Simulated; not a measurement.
trans-[FeBr2(acac)2]- (C₁₀H₁₄Br₂FeO₄⁻). The state is a sextet with charge -1. Geometry PBE-D4/def2-SVP; atoms count from 1.

```xyz
31

Br   -1.3892    1.4246   -1.4949
Br    1.4344   -1.4370    1.5565
C    -2.4120   -1.6101    0.7709
C    -3.3101   -2.8013    0.4763
C    -2.7327   -0.7614    1.8598
C    -1.9801    0.3786    2.2370
C    -2.4386    1.2016    3.4304
C     2.4294    1.6057   -0.7675
C     3.3149    2.8132   -0.5040
C     2.7244    0.7660   -1.8702
C     1.9801   -0.3878   -2.2214
C     2.4106   -1.2020   -3.4314
Fe    0.0232   -0.0105    0.0296
O    -1.4219   -1.4760   -0.0103
O    -0.9286    0.7983    1.6646
O     1.4716    1.4508    0.0499
O     0.9581   -0.8274   -1.6126
H    -4.1600   -2.8925    1.1795
H    -3.6969   -2.7121   -0.5599
H    -2.7014   -3.7283    0.5111
H    -3.6259   -1.0043    2.4526
H    -3.3608    0.8109    3.9019
H    -2.6067    2.2481    3.1027
H    -1.6235    1.2294    4.1827
H     4.1485    2.9093   -1.2259
H     2.6913    3.7304   -0.5380
H     3.7235    2.7427    0.5251
H     3.5922    1.0250   -2.4934
H     3.3078   -0.7945   -3.9358
H     1.5689   -1.2436   -4.1532
H     2.6091   -2.2458   -3.1120
```

Single mean-field runs in def2-TZVP are fitted with def2-universal-jkfit.

**Question.** Estimate the Mulliken populations of the heavy atoms from the PBE0/def2-TZVP orbitals of the program.

**Answer.** 
```csv
atom,charge (e),spin (α − β),d electrons
Br1,-0.57,0.20,–
Br2,-0.57,0.20,–
C3,0.45,0.00,–
C4,-0.39,0.01,–
C5,-0.49,0.01,–
C6,0.45,0.00,–
C7,-0.39,0.01,–
C8,0.45,0.00,–
C9,-0.39,0.01,–
C10,-0.49,0.01,–
C11,0.45,0.00,–
C12,-0.39,0.01,–
Fe13,0.74,4.27,5.94
O14,-0.37,0.07,–
O15,-0.37,0.07,–
O16,-0.37,0.07,–
O17,-0.37,0.07,–
```
Mulliken values depend strongly on the basis.

**Question.** Where does the spin sit?

**Answer.** Summed by element: Br 0.40, C 0.04, Fe 4.27, O 0.29, H 0.00, of 5 unpaired in all. Largest on single atoms: Fe13 4.27, Br2 0.20, Br1 0.20.

**Question.** And the Mayer bond orders between heavy atoms (over 0.3)?

**Answer.** Br1–Fe13 0.76 (2.53 Å); Br2–Fe13 0.76 (2.52 Å); Fe13–O14 0.48 (2.06 Å); Fe13–O15 0.48 (2.06 Å); Fe13–O16 0.48 (2.06 Å); Fe13–O17 0.48 (2.06 Å); C3–C4 0.96 (1.52 Å); C3–C5 1.35 (1.42 Å); C3–O14 1.49 (1.27 Å); C5–C6 1.35 (1.42 Å); C6–C7 0.96 (1.52 Å); C6–O15 1.49 (1.27 Å); C8–C9 0.96 (1.52 Å); C8–C10 1.35 (1.42 Å); C8–O16 1.49 (1.27 Å); C10–C11 1.35 (1.42 Å); C11–C12 0.96 (1.52 Å); C11–O17 1.49 (1.27 Å).
